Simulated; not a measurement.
In2+, 47 electrons, occupied as [Kr] 4d10 5s1.

All-electron calculation, scalar-relativistic Kohn-Sham, exchange-only LDA, spin-unpolarised, spherical densities, finite nucleus; Fermi nuclear charge, rms radius 4.6156 fm. Program: a radial shooting solver on a logarithmic mesh with Libxc functionals.

Energy parts (eV):
part                   energy
total             -159752.387
kinetic            166553.935
electron-nucleus  -385781.210
Hartree             63533.200
exchange            -4058.311

Orbitals (lengths in bohr, moments of r in powers of bohr):
[
 {"orbital": "1s", "occ.": "2", "eigenvalue (eV)": "-27734.93", "<1/r>": "51.80"},
 {"orbital": "2s", "occ.": "2", "eigenvalue (eV)": "-4167.241", "<1/r>": "11.80"},
 {"orbital": "2p", "occ.": "6", "eigenvalue (eV)": "-3744.425", "<1/r>": "11.37"},
 {"orbital": "3s", "occ.": "2", "eigenvalue (eV)": "-803.4118", "<1/r>": "4.174"},
 {"orbital": "3p", "occ.": "6", "eigenvalue (eV)": "-664.9237", "<1/r>": "3.978"},
 {"orbital": "3d", "occ.": "10", "eigenvalue (eV)": "-449.1786", "<1/r>": "3.751"},
 {"orbital": "4s", "occ.": "2", "eigenvalue (eV)": "-135.9175", "<1/r>": "1.637"},
 {"orbital": "4p", "occ.": "6", "eigenvalue (eV)": "-94.5233", "<1/r>": "1.480"},
 {"orbital": "4d", "occ.": "10", "eigenvalue (eV)": "-35.1040", "<1/r>": "1.145"},
 {"orbital": "5s", "occ.": "1", "eigenvalue (eV)": "-22.8982", "<1/r>": "0.5475"},
 {"orbital": "5p", "occ.": "0", "eigenvalue (eV)": "-15.4775", "<1/r>": "0.4446"},
 {"orbital": "6s", "occ.": "0", "eigenvalue (eV)": "-7.9498", "<1/r>": "0.2388"}
]

The highest occupied level is 5s at -22.898 eV. The electron density at the nucleus is 1.788e+05 e/bohr^3 (large components only). Summed over all electrons, <r^2> = 32.56 bohr^2, which gives a Langevin (diamagnetic) susceptibility term of -25.8 x 10^-6 cm^3/mol. For comparison, the ionisation energy in NIST's Atomic Spectra Database is 28.044 eV (measured). In exact Kohn-Sham theory the highest level is minus the ionisation energy, but local and semilocal functionals leave it too shallow, through self-interaction and a potential that decays too fast; potentials with the right tail come closer. The density falls to 0.001 e/bohr^3 at r = 3.57 bohr.

Beside tabulated values, note that spin-unpolarised runs miss the spin-polarisation part of the exchange energy of open shells.

The run behind this took 0.11 s on one thread (processor not recorded).
